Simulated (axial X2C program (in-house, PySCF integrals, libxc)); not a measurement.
**Which molecule has these constants?**

Calculated with an in-house all-electron X2C program for linear molecules (integrals from PySCF), spin-free (one-electron X2C) or two-component (2c: spin–orbit coupling with atomic mean-field Coulomb and Gaunt terms, which also bring small scalar terms), in Dyall basis sets with cores contracted in-house; open shells are unrestricted.

A two-component PBE0 calculation in a Dyall 3-zeta basis gave Re = 2.726 Å, ωe = 160.7 cm⁻¹, dipole magnitude 2.24 D, Ω = 1.

Question: Which molecule is it?
A. TaF
B. TaAt
C. TaCl
D. TaBr

Answer: B. The others have TaBr 2.421 Å and 256.9 cm⁻¹ (Ω = 1); TaF 1.805 Å and 721.8 cm⁻¹ (Ω = 1); TaCl 2.276 Å and 381.6 cm⁻¹ (Ω = 1).

Each entry is the lowest single determinant of a limited PBE0 search at one distance. De goes to single-determinant-based atoms at the same level (for ions the charge split of lowest energy) and is withheld (n/a) where an atom does not fit its ground term or J level. Main or longest-lived isotopes. One determinant is a doubtful description, or other states lie close, for TaAt, TaBr, TaF, TaCl; these need not be ground states, and all values refer to the states named. Some open-shell Ω = 0 determinants are out of reach, so the Ω given for TaAt, TaBr, TaF, TaCl need not be the lowest component. With several unpaired electrons the Ω given is that of one determinant, not necessarily of the lowest component. The functionals have no current term, which raises determinants with orbital currents.

Timing: 4 timed runs behind this (inputs of 2 atoms) took 15 to 38 s of wall time each, on 1 to 2 threads of Arm Neoverse N1 or Arm Neoverse V1. The hosts were shared with other jobs.
